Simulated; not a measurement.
`FC1CC1` and `BC1CC1` differ in one atom or group.

PBE0-D4/def2-TZVP geometries, multiplicity 1.

```tsv
property	`FC1CC1`
LUMO energy (PBE0/def2-TZVPP) / eV	1.58
HOMO–LUMO gap (PBE/def2-TZVPP) / eV	7.40
HOMO energy (B3LYP/def2-TZVPP) / eV	-7.98
HOMO energy (PBE0/def2-TZVPP) / eV	-8.21
HOMO energy (PBE/def2-TZVPP) / eV	-6.71
size of the dipole moment (B3LYP/def2-TZVPP) / D	1.72
```

**Question.** Give the same properties after the change, and the shifts. (An estimate is asked.)

**Answer.** The calculation gave: 
```
                                        property  `BC1CC1`  shift
              LUMO energy (PBE0/def2-TZVPP) / eV     -1.09  -2.67
             HOMO–LUMO gap (PBE/def2-TZVPP) / eV      5.01  -2.39
             HOMO energy (B3LYP/def2-TZVPP) / eV     -8.17  -0.19
              HOMO energy (PBE0/def2-TZVPP) / eV     -8.38  -0.17
               HOMO energy (PBE/def2-TZVPP) / eV     -7.09  -0.38
size of the dipole moment (B3LYP/def2-TZVPP) / D      1.29  -0.43
```

With PBE0 the HOMO falls by 0.17 eV and the LUMO falls by 2.67 eV, so the gap narrows by about 2.50 eV. PBE moves the HOMO by -0.38 eV and ωB97M-V by -0.12 eV. The zero-point energy changes by 48.6 kJ/mol with +6 modes. Dipoles are sizes alone; their direction can turn.

B3LYP here is the variant with VWN-RPA as its local correlation; programs differ in this.

Positive LUMOs are unbound, so they and the gaps depend on the basis.

Wall-clock times of runs on species here (9 to 11 atoms): PBE0-D4/def2-TZVPP single point (2 runs), 2.6 to 3.2 s each; B97M-V/def2-TZVPP single point (2 runs), 10 to 12 s each; PBE0-D4/def2-TZVP relaxation (2 runs), 18 to 23 s each; PBE0-D4/def2-TZVP vibrational analysis (2 runs), 61 s to 2.6 min each. They ran on 2 threads of Arm Neoverse V1 (where recorded). Some hosts were shared, and the program was a development build.
